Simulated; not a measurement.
Start from `C[O][Zr]([NH2])([F])[I]` and change one atom or group to get `C[O][Zr]([NH2])([OH])[F]`.

PBE0-D4/def2-TZVP geometries, multiplicity 1. Each molecule was computed in one conformer, which needn't be the lowest.

Elements past krypton have def2 core potentials.

```csv
property,`C[O][Zr]([NH2])([F])[I]`
HOMO–LUMO gap (PBE0/def2-TZVPP) / eV,6.30
HOMO energy (PBE/def2-TZVPP) / eV,-6.10
HOMO–LUMO gap (ωB97M-V/def2-TZVPP) / eV,9.98
HOMO energy (PBE0/def2-TZVPP) / eV,-7.28
LUMO energy (ωB97M-V/def2-TZVPP) / eV,0.60
size of the dipole moment (PBE/def2-TZVPP) / D,3.77
```

Problem. What does the change do to each property? (Best estimate.)

Solution. The calculation gave: 
```tsv
property	`C[O][Zr]([NH2])([OH])[F]`	shift
HOMO–LUMO gap (PBE0/def2-TZVPP) / eV	7.01	0.71
HOMO energy (PBE/def2-TZVPP) / eV	-5.78	0.32
HOMO–LUMO gap (ωB97M-V/def2-TZVPP) / eV	10.28	0.30
HOMO energy (PBE0/def2-TZVPP) / eV	-7.20	0.08
LUMO energy (ωB97M-V/def2-TZVPP) / eV	0.70	0.10
size of the dipole moment (PBE/def2-TZVPP) / D	2.67	-1.10
```

With PBE0 the HOMO rises by 0.08 eV and the LUMO rises by 0.78 eV, so the gap widens by about 0.70 eV. PBE moves the HOMO by 0.32 eV and ωB97M-V by -0.19 eV. Dipoles are sizes alone; their direction can turn.

Spin–orbit coupling is left out; it splits and shifts lone-pair levels of the heavy atoms by tenths of an eV.

Positive LUMOs are unbound, so they and the gaps depend on the basis.

Wall-clock times of runs on species here (11 to 12 atoms): PBE0-D4/def2-TZVPP single point (2 runs), 3.1 to 7.5 s each on 2 threads, plus one NVIDIA H100 GPU for one of the runs; PBE0-D4/def2-TZVP vibrational analysis, 2.6 min on one NVIDIA H100 GPU, with 2 threads. The processor was AMD EPYC 7R13 (where recorded). Some hosts and some GPUs were shared with other jobs. The program was a development build.
